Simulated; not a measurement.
Reactions of CH8BNSi, SMILES `B[SiH2]CN`.

Gas-phase electronic energies from the program, PBE0-D4/def2-TZVP geometries. CCSD(T)/CBS is the MP2 limit (def2-TZVPP, def2-QZVPP) plus CCSD(T) − MP2 in def2-TZVPP, frozen cores. This one scheme is used for every species. Functionals use def2-TZVPP. B3LYP here is the variant with VWN-RPA as its local correlation; programs differ in this. One conformer a species, not always the lowest. Close contacts that the SMILES don't draw, and that count in the energies: Cl···B 2.22 Å in `B[SiH2]CCl`.

| reaction | ωB97M-V (kJ/mol) | B2PLYP (kJ/mol) | B3LYP-D4 (kJ/mol) | CCSD(T)/CBS(def2) (kJ/mol) |
| --- | --- | --- | --- | --- |
| `B[SiH2]CN` + `FCC[SiH3]` → `BCC[SiH3]` + `NC[SiH2]F` | -237 | -238 | -230 | -241 |
| `B[SiH2]CN` + HCl → `B[SiH2]CCl` + NH₃ | -28 | -21 | -21 | -26 |
| `B[SiH2]CN` + `N[SiH3]` → `B[SiH2]N[SiH3]` + CH₃NH₂ | -67 | -70 | -70 | -69 |
| `B[SiH2]CN` + `CB[SiH3]` → `B[SiH2]B(C)[SiH3]` + CH₃NH₂ | -9 | -10 | -16 | -14 |
| `B[SiH2]CN` + `CB[SiH2]S` → `BS[SiH2]BC` + `NC[SiH3]` | -120 | -121 | -120 | -119 |
| `B[SiH2]CN` + `[NH2][AlH2]` → `NC[SiH2][NH][AlH2]` + BH₃ | -78 | -76 | -75 | -77 |
| `B[SiH2]CN` → `BN(C)[SiH3]` | -234 | -238 | -235 | -233 |
| `B[SiH2]CN` + HCl → `NC[SiH2]Cl` + BH₃ | -127 | -125 | -123 | -123 |
| `B[SiH2]CN` + `OBF` → `BOBF` + `NC[SiH3]` | -143 | -145 | -142 | -139 |
| `B[SiH2]CN` → `BCN[SiH3]` | -90 | -90 | -89 | -85 |

Largest T1 diagnostic: 0.015, for `B[SiH2]B(C)[SiH3]`.

Wall times of runs on species here (2 to 15 atoms): PBE0-D4/def2-TZVPP single point (23 runs), 0.2 to 6.5 s each; wB97M-V/def2-TZVPP single point (23 runs), 0.8 to 24 s each; MP2/def2-QZVPP single point (17 runs), 4.9 to 50 s each; CCSD(T)/def2-TZVPP single point (23 runs), 0.25 s to 16 min each. They ran on 2 to 4 threads of various AMD EPYC, Arm Neoverse and Intel Xeon processors (where recorded). Some hosts were shared, and the program was a development build.
